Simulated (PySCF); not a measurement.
O2Se, charge -1, doublet, at a GFN2-xTB geometry (a state made from the parent by changing its charge; the spin is typed, not shown lowest) (in this run its highest filled SCF level lies above zero, so its values depend strongly on the basis, on diffuse functions most of all). Base run: PySCF with PBE/def2-SVP.

PySCF was given this input:
```python
from pyscf import gto, scf, dft

mol = gto.Mole()
mol.atom = '''
    O    -1.361772    0.598247    0.035147
    Se    0.015899   -0.312514   -0.026176
    O     1.294203    0.729935    0.076102
'''
mol.basis = 'def2-svp'
mol.charge = -1
mol.spin = 1
mol.verbose = 4
mol.build()

mf = dft.UKS(mol)
mf.xc = 'pbe'
mf.kernel()
```

The base run was repeated with changes; each row names its change, and settings that it needs were set with it.

```tsv
change	ΔE vs base (kcal/mol)	<S^2>	SCF cycles	outcome
base	0.000	0.751	11	converged
charge = -1; multiplicity = 6	274.2	8.755	11	converged
charge = 0; multiplicity = 3	73.5	2.007	15	converged
charge = 1; multiplicity = 2	-	-	15	not converged
charge = -1; multiplicity = 4	131.4	3.753	12	converged
reference = restricted open-shell	0.321	0.750	10	converged
charge = -1; multiplicity = 6; reference = restricted open-shell	-	-	50	not converged
charge = -2; multiplicity = 1	176.1	0.000	11	converged
charge = -1; multiplicity = 4; reference = restricted open-shell	-	-	50	not converged
charge = 0; multiplicity = 1	?	0.000	11	converged
```

Problem. Some entries are withheld; supply them.

Solution. 
- charge = 0; multiplicity = 1, ΔE vs base (kcal/mol): 21.42

Open shells are given as the SCF converged; they aren't shown to be the lowest states, and a large step between rows can be another state.

All states are at the same geometry, so the differences are vertical. Another spin state of an ion may lie lower. Anions depend strongly on diffuse functions, and one that lies above the neutral species isn't bound at this level. A row whose <S^2> is well above S(S+1) is a mixture of spin states.
